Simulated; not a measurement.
The bohrium ion Bh2+, configuration [Rn] 5f14 6d4 7s1 (the NIST ground configuration). All-electron calculation, scalar-relativistic Kohn-Sham, r2SCAN, spin-polarised, spherical densities, finite nucleus; open shells are filled with parallel spins first (spin-orbit coupling, left out, can overturn this in heavy ions); meta-GGA in the generalised Kohn-Sham scheme; Fermi nuclear charge, rms radius 5.97 fm (estimated from 0.836 A^(1/3) + 0.57 fm). Program: a radial shooting solver on a logarithmic mesh with Libxc functionals.

Local quantities along the radius. ELF = 1/(1 + alpha^2) is the electron localisation function; alpha = (tau - tau_W)/tau_unif compares the Pauli kinetic energy density with that of the uniform gas (summed over spins). tau is taken from the large components.

```
   r/bohr * ELF (the largest magnitude, 1, reaches the edge; | marks zero)
0.0004705 |                                                      *
0.0006427 |                                                      *
0.0008781 |                                                      *
   0.0012 |                                                      *
 0.001626 |                                                      *
 0.002221 |                                                      *
 0.003034 |                                                      *
 0.004145 |                                                     *
 0.005663 |                                                    *
 0.007737 |                                             *
  0.01057 |                             *
  0.01432 |                  *
  0.01957 |                        *
  0.02673 |                                      *
  0.03652 |                                       *
   0.0499 |                        *
  0.06817 |                     *
  0.09313 |                                    *
   0.1262 |                             *
   0.1724 |                   *
   0.2356 |                                     *
   0.3218 |                           *
   0.4396 |                  *
   0.6006 |                                   *
   0.8206 |                          *
    1.112 |                          *
    1.519 |                           *
    2.076 |                         *
    2.836 |                       *
    3.874 |         *
    5.292 |*
     7.23 *
```

On this mesh the ELF has minima near r = 0.014, 0.058, 0.17, 0.37, 0.96 bohr, which separate the shells, and maxima near 0.031 (0.75), 0.11 (0.69), 0.24 (0.69), 0.60 (0.65), 1.3 (0.52).

Timing: the run behind this took 0.43 s on one thread (processor not recorded).
